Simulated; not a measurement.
`C[O][Al]([Cl])[Cl]` + H₂S → `[SH][Al]([Cl])[Cl]` + CH₃OH  (ligand exchange at the Al–O bond)

Computed with an electronic-structure code on PBE0-D4/def2-TZVP structures; ΔE is electronic, products minus reactants. CCSD(T)/CBS adds triple-zeta CCSD(T) − MP2 to the extrapolated MP2 energy (def2 sets, frozen cores). This one scheme is used for every species. Functionals use def2-TZVPP. One conformer a species, not always the lowest.

`C[O][Al]([Cl])[Cl]`:

Z-matrix (Å, degrees):
```
C
O 1 1.402
H 1 1.094 2 109.7
H 1 1.095 2 112.4 3 -120.7
H 1 1.094 2 109.7 3 118.7
Al 2 1.664 1 136.0 3 120.7
Cl 6 2.071 2 119.1 1 180.0
Cl 6 2.080 2 120.8 1 -0.0
```

H₂S:

```xyz
3

S     0.432   -0.178    0.407
H    -0.875   -0.443    0.264
H     0.443    0.622   -0.670
```

`[SH][Al]([Cl])[Cl]`:

Cartesian coordinates in Å:
```
S 1.692 0.230 0.211
Al -0.462 0.103 0.232
Cl -1.503 0.944 1.819
Cl -1.496 -0.844 -1.305
H 1.769 -0.433 -0.957
```

CH₃OH:

Z-matrix (Å, degrees):
```
C
O 1 1.409
H 1 1.097 2 112.4
H 1 1.090 2 107.0 3 -118.5
H 1 1.097 2 112.4 3 123.0
H 2 0.959 1 108.5 3 -61.6
```

CCSD(T)/CBS gives +19.4 kJ/mol.

(1) Another level gave +10.6 kJ/mol. Which?
A. B97M-V/def2-TZVPP
B. revPBE-D4/def2-TZVPP
C. PBE-QIDH/def2-TZVPP
D. B2PLYP/def2-TZVPP

Largest T1 diagnostic among the species: 0.010.

Answers

(1) B. revPBE-D4 10.6, PBE-QIDH 15.6, B2PLYP 24.8, B97M-V 19.9 kJ/mol.

Leaving LDA and LC-ωPBE aside and taking each functional with its dispersion term where it has one, the values, not all of them listed here, spread over 18.6 kJ/mol, from revPBE-D4 to CAM-B3LYP-D4. LDA lies +4.9 kJ/mol from PBE without D4. In def2-TZVPP, CCSD(T) changes the Hartree–Fock value by −5.5 kJ/mol (the triples alone add −2.0 kJ/mol) and MP2 changes it by −7.1 kJ/mol.

CCSD(T)/CBS has its own doubt, a few kJ/mol and more with outer-core shells, so smaller differences from it don't rank the levels.

Wall times of runs on species here (3 to 8 atoms): revPBE-D4/def2-TZVPP single point (4 runs), 0.15 to 1.8 s each; CAM-B3LYP-D4/def2-TZVPP single point (4 runs), 0.25 to 3.3 s each; B97M-V/def2-TZVPP single point (4 runs), 0.55 to 8 s each; PBE0-D4/def2-TZVP vibrational analysis (4 runs), 2.9 s to 1.8 min each. They ran on 2 to 4 threads of Arm Neoverse V1 or Arm Neoverse V2 (where recorded). Some hosts were shared, and the program was a development build.
